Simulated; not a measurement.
All-electron atom: Fr3+ in [Hg] 6p4.

Method: scalar-relativistic Kohn-Sham, PBEsol, spin-polarised, spherical densities, point nucleus; open shells are filled with parallel spins first (spin-orbit coupling, left out, can overturn this in heavy ions); computed with a radial shooting solver on a logarithmic mesh with Libxc functionals.

Energy parts (eV):
total: -659884.92
kinetic: 760336.25
electron-nucleus: -1656045.17
Hartree: 247276.63
exchange-correlation: -11452.64

Orbitals (lengths in bohr, moments of r in powers of bohr):
| orbital | occ. | eigenvalue (eV) | <r^2> |
|---|---|---|---|
| 1s up | 1 | -101415.1 | 0.0003052 |
| 1s down | 1 | -101415.1 | 0.0003052 |
| 2s up | 1 | -18575.91 | 0.004596 |
| 2s down | 1 | -18575.88 | 0.004596 |
| 2p up | 3 | -15701.26 | 0.004006 |
| 2p down | 3 | -15701.22 | 0.004006 |
| 3s up | 1 | -4603.177 | 0.02947 |
| 3s down | 1 | -4603.139 | 0.02947 |
| 3p up | 3 | -3793.450 | 0.03104 |
| 3p down | 3 | -3793.408 | 0.03104 |
| 3d up | 5 | -3031.779 | 0.02576 |
| 3d down | 5 | -3031.739 | 0.02576 |
| 4s up | 1 | -1134.642 | 0.1383 |
| 4s down | 1 | -1134.580 | 0.1383 |
| 4p up | 3 | -869.7194 | 0.1598 |
| 4p down | 3 | -869.6533 | 0.1598 |
| 4d up | 5 | -583.3277 | 0.1765 |
| 4d down | 5 | -583.2543 | 0.1765 |
| 4f up | 7 | -272.3665 | 0.1863 |
| 4f down | 7 | -272.2871 | 0.1863 |
| 5s up | 1 | -249.8064 | 0.6277 |
| 5s down | 1 | -249.6392 | 0.6276 |
| 5p up | 3 | -171.4627 | 0.8062 |
| 5p down | 3 | -171.2925 | 0.8050 |
| 5d up | 5 | -85.4657 | 1.214 |
| 5d down | 5 | -85.1426 | 1.203 |
| 6s up | 1 | -55.3721 | 3.257 |
| 6s down | 1 | -53.9517 | 3.227 |
| 6p up | 3 | -37.5950 | 4.770 |
| 6p down | 1 | -35.9616 | 4.807 |

The highest occupied level is 6p down at -35.962 eV. The density falls to 0.001 e/bohr^3 at r = 3.75 bohr. For comparison, the ionisation energy in NIST's Atomic Spectra Database is 39 eV (theoretical). In exact Kohn-Sham theory the highest level is minus the ionisation energy, but local and semilocal functionals leave it too shallow, through self-interaction and a potential that decays too fast; potentials with the right tail come closer. Summed over all electrons, <r^2> = 49.92 bohr^2, which gives a Langevin (diamagnetic) susceptibility term of -39.5 x 10^-6 cm^3/mol.

Run time: the calculation behind this took 0.44 s of wall time on one thread (processor not recorded).
